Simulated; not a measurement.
The first iterations of a band of CH7AsBN (11 atoms, charge 0, multiplicity 1).

All numbers below come from an electronic-structure code, RKS BHLYP-D4/def2-mTZVP.

| Item | Value |
| --- | --- |
| movable images | 5 |
| climbing image | yes |
| spring | 5.0 eV/Å² |
| optimiser | quadratic models (default) |
| start path | through a guess of the saddle point |
| force threshold | 0.05 eV/Å |
| iteration limit | 60 |
| end points | relaxed |

First end point:

```xyz
11
Properties=species:S:1:pos:R:3
B -0.775 1.796 0.347
C -0.420 0.304 0.572
N 0.033 -0.423 -0.600
As 0.499 -2.191 -0.354
H -0.526 2.352 -0.668
H -1.270 2.404 1.235
H 0.304 0.304 1.406
H -1.290 -0.200 0.994
H 0.695 0.109 -1.135
H 0.839 -2.459 -1.806
H 1.976 -2.053 0.029
```

Last end point:

```xyz
11
Properties=species:S:1:pos:R:3
B -0.967 1.534 0.769
C 0.190 0.711 0.550
N 0.241 -0.141 -0.664
As -0.032 -2.014 -0.216
H -1.853 1.518 -0.046
H -1.074 2.230 1.725
H 1.070 0.560 1.150
H -0.529 0.165 -1.244
H 1.087 -0.011 -1.203
H 0.714 -2.574 -1.429
H 1.218 -2.036 0.630
```

| iteration | highest image above the first end (eV) | largest band force component (eV/Å) |
| --- | --- | --- |
| 1 | 3.995 | 5.267 |
| 2 | 2.947 | 2.455 |
| 3 | 2.586 | 2.273 |
| 4 | 2.749 | 0.871 |
| 5 | 2.847 | 1.645 |
| 6 | 2.690 | 1.673 |
| 7 | 2.543 | 1.233 |
| 8 | 2.405 | 0.644 |
| 9 | 2.170 | 1.310 |
| 10 | 2.031 | 0.693 |
| 11 | 1.814 | 0.891 |
| 12 | 1.718 | 3.206 |
| 13 | 1.963 | 3.714 |

**Question.** Does the band converge within its limit, and where does its top end?

**Answer.** The run converged. It ended after 39 iterations with the highest image 2.519 eV above the first end. The profile has 2 maxima (images 2, 4) with wells between them (image 3): this band takes more than one step, which may be the mechanism or a detour left from its start path. Neighbouring images differ by up to 2.5 eV, so the band resolves the path poorly. A vibrational analysis at the climbing image gives one clearly imaginary mode, 1775i cm⁻¹: a first-order saddle point. The orbitals stay closed-shell, which can raise the energy where a bond breaks towards radicals; this wasn't checked here.

The run took 12 min on 2 threads of Arm Neoverse V1 (shared host), peak memory 0.27 GiB.
